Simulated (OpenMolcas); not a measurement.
## Pa3+ in a point-charge field

Pa3+ among 7 point charges of -1.5 e arranged as a pentagonal bipyramid (D5h), 2.72 Å from the ion, with the axial distance 2.829 Å.
```
   2.7200    0.0000    0.0000  -1.50
   0.8405    2.5869    0.0000  -1.50
  -2.2005    1.5988    0.0000  -1.50
  -2.2005   -1.5988    0.0000  -1.50
   0.8405   -2.5869    0.0000  -1.50
   0.0000    0.0000    2.8288  -1.50
   0.0000    0.0000   -2.8288  -1.50
```

| Property | Result |
| --- | --- |
| Program | OpenMolcas 26.06 |
| Method | CASSCF |
| Basis | ANO-RCC-VDZP [8s7p5d3f1g] |
| Scalar Hamiltonian | DKH2, point nucleus |
| Active space | 2 electrons in 7 orbitals (5f) |
| State averaging | 2S+1 = 3 even, 21 roots; 2S+1 = 1 even, 28 roots kept (CI in the orbitals of an earlier block) |
| Spin-orbit coupling | RASSI with atomic mean-field integrals over the reference wave functions |

The lowest spin-free states, above the lowest:

```csv
State,Degeneracy,E (cm-1),Free-ion L (%)
2S+1 = 3,1,0.0,H (100)
2S+1 = 3,2,237.3,H (99)
2S+1 = 3,2,798.8,H (97)
2S+1 = 3,2,1273,H (90)
2S+1 = 3,1,1763,H (100)
2S+1 = 3,1,1784,H (100)
2S+1 = 3,2,2106,H (100)
2S+1 = 3,1,4713,F (98)
2S+1 = 3,2,5300,F (90)
2S+1 = 3,2,5321,F (99)
2S+1 = 1,1,5342,G (100)
2S+1 = 1,2,5515,G (99)
2S+1 = 3,2,5849,F (97)
2S+1 = 1,2,5907,G (98)
2S+1 = 1,2,6035,G (98)
2S+1 = 1,2,6463,G (98)
2S+1 = 1,2,15146,D (95)
2S+1 = 1,2,15489,D (96)
2S+1 = 1,1,16530,D (78)
2S+1 = 1,2,17839,I (97)
```

The lowest levels with spin-orbit coupling:

```json
{"E (cm-1)": "0.0", "Degeneracy": "1", "2S+1": "3", "J": "3.98", "|mJ| (%)": "0 (100)", "g": ""}
{"E (cm-1)": "254.2", "Degeneracy": "2", "2S+1": "3", "J": "3.98", "|mJ| (%)": "1 (100)", "g": "0.00 0.00 1.79"}
{"E (cm-1)": "827.3", "Degeneracy": "2", "2S+1": "3", "J": "3.94", "|mJ| (%)": "2 (100)", "g": "0.00 0.00 3.43"}
{"E (cm-1)": "1547", "Degeneracy": "2", "2S+1": "3", "J": "3.97", "|mJ| (%)": "4 (100)", "g": "0.00 0.00 6.52"}
{"E (cm-1)": "1605", "Degeneracy": "2", "2S+1": "3", "J": "3.98", "|mJ| (%)": "3 (100)", "g": "0.00 0.00 5.06"}
{"E (cm-1)": "4989", "Degeneracy": "1", "2S+1": "3", "J": "4.98", "|mJ| (%)": "0 (100)", "g": ""}
{"E (cm-1)": "5088", "Degeneracy": "2", "2S+1": "3", "J": "4.89", "|mJ| (%)": "1 (100)", "g": "0.00 0.00 2.05"}
{"E (cm-1)": "5268", "Degeneracy": "2", "2S+1": "3", "J": "4.54", "|mJ| (%)": "2 (100)", "g": "0.00 0.00 3.92"}
{"E (cm-1)": "6057", "Degeneracy": "2", "2S+1": "3", "J": "4.91", "|mJ| (%)": "3 (100)", "g": "0.00 0.00 6.13"}
{"E (cm-1)": "6386", "Degeneracy": "1", "2S+1": "3", "J": "2.00", "|mJ| (%)": "0 (100)", "g": ""}
{"E (cm-1)": "6533", "Degeneracy": "2", "2S+1": "3", "J": "4.95", "|mJ| (%)": "4 (100)", "g": "0.00 0.00 8.33"}
{"E (cm-1)": "6569", "Degeneracy": "1", "2S+1": "3", "J": "4.97", "|mJ| (%)": "5 (100)", "g": ""}
{"E (cm-1)": "6587", "Degeneracy": "1", "2S+1": "3", "J": "4.97", "|mJ| (%)": "5 (100)", "g": ""}
{"E (cm-1)": "6601", "Degeneracy": "2", "2S+1": "3", "J": "2.18", "|mJ| (%)": "1 (100)", "g": "0.00 0.00 1.73"}
{"E (cm-1)": "6709", "Degeneracy": "2", "2S+1": "3", "J": "2.81", "|mJ| (%)": "2 (100)", "g": "0.00 0.00 2.88"}
{"E (cm-1)": "9166", "Degeneracy": "1", "2S+1": "3 (67 %)", "J": "4.81", "|mJ| (%)": "0 (100)", "g": ""}
{"E (cm-1)": "9190", "Degeneracy": "2", "2S+1": "3 (82 %)", "J": "4.38", "|mJ| (%)": "3 (100)", "g": "0.00 0.00 6.34"}
{"E (cm-1)": "9250", "Degeneracy": "2", "2S+1": "3 (67 %)", "J": "4.79", "|mJ| (%)": "1 (100)", "g": "0.00 0.00 2.29"}
{"E (cm-1)": "9396", "Degeneracy": "2", "2S+1": "3 (77 %)", "J": "4.98", "|mJ| (%)": "2 (100)", "g": "0.00 0.00 4.28"}
{"E (cm-1)": "9525", "Degeneracy": "2", "2S+1": "3 (66 %)", "J": "4.48", "|mJ| (%)": "4 (100)", "g": "0.00 0.00 8.79"}
```

Powder χT (cm3 K/mol): 0.0176 at 2 K, 0.088 at 10 K, 0.439 at 50 K, 0.829 at 100 K, 1.23 at 200 K, 1.38 at 300 K. The effective moment at 300 K is 2.828 √(χT) = 3.32 μB.

Hund's rules give f2 the level 3H4 with g = 0.800, so an isolated free-ion multiplet has χT = g² J(J+1) / 8 = 1.600 cm3 K/mol. The computed 1.378 at 300 K differs by -14 %, through the field's splitting, the mixing of terms and any other multiplet in reach.

Stevens parameters of the J = 4 multiplet, which is 1605 cm-1 wide (cm-1, z along the main axis): B20 = 3.147e+01, B40 = -3.139e-01, B60 = -2.114e-03.

Point charges carry no covalency, so the field is a model and not that of real ligands. An unlabelled pair can be two single states that coincide in this model. No measured value stands beside these numbers.

The RASSCF and RASSI steps took 12 s on 1 thread of Arm Neoverse V2, with other jobs on the host; the integral step is not counted.

With an even number of electrons the g values are those of a degenerate or nearly degenerate non-Kramers pair.
